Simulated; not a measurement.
Computed order of ionisation of chlorine. At each step one electron was removed from each of the four highest sub-shells of the ion before, moves of one valence electron (up to charge 6) and the configuration listed by NIST were tried, and the lowest configuration was kept. Level of theory: scalar-relativistic Kohn-Sham, BLYP, spin-polarised, spherical densities, finite nucleus; Fermi nuclear charge, rms radius of each element as measured or else 0.836 A^(1/3) + 0.57 fm (a radial shooting solver on a logarithmic mesh with Libxc functionals). Open shells are filled with parallel spins first.

| species | lowest configuration found | NIST configuration | margin to the next tried (eV) | IE (eV) | NIST IE (eV) | kind |
|---|---|---|---|---|---|---|
| Cl | [Ne] 3s2 3p5 | same | 12.048 | 12.948 | 12.968 | exp. |
| Cl+ | [Ne] 3s2 3p4 | same | 12.556 | 23.676 | 23.814 | exp. |
| Cl2+ | [Ne] 3s2 3p3 | same | 13.069 | 39.354 | 39.8 | semi-emp. |
| Cl3+ | [Ne] 3s2 3p2 | same | 9.507 | 53.125 | 53.2 | semi-emp. |
| Cl4+ | [Ne] 3s2 3p1 | same | 10.754 | 67.521 | 67.7 | semi-emp. |
| Cl5+ | [Ne] 3s2 | same | 12.409 | 96.967 | 96.94 | semi-emp. |
| Cl6+ | [Ne] 3s1 | same | 15.107 | 115.46 | 114.20 | exp. |
| Cl7+ | [Ne] | same | 208.30 | 349.05 | 348.31 | exp. |
| Cl8+ | [He] 2s2 2p5 | same | 57.717 | 401.60 | 400.85 | exp. |
| Cl9+ | [He] 2s2 2p4 | same | 54.914 | 455.46 | 456.7 | semi-emp. |
| Cl10+ | [He] 2s2 2p3 | same | 51.787 | 532.01 | 530.0 | semi-emp. |
| Cl11+ | [He] 2s2 2p2 | same | 25.327 | 593.72 | 591.6 | semi-emp. |
| Cl12+ | [He] 2s2 2p1 | same | 24.756 | 656.12 | 656.3 | semi-emp. |
| Cl13+ | [He] 2s2 | same | 25.695 | 747.35 | 750.2 | semi-emp. |

Reference values: NIST Atomic Spectra Database (exp. = measured, semi-emp. = semi-empirical, theory = theoretical value adopted there). Open shells are spherical and high-spin; term and fine-structure splittings are not resolved.

Time and hardware: 15 timed runs behind this needed 0.06 to 3.8 s of wall time each (median 0.11 s), on one thread (processor not recorded).
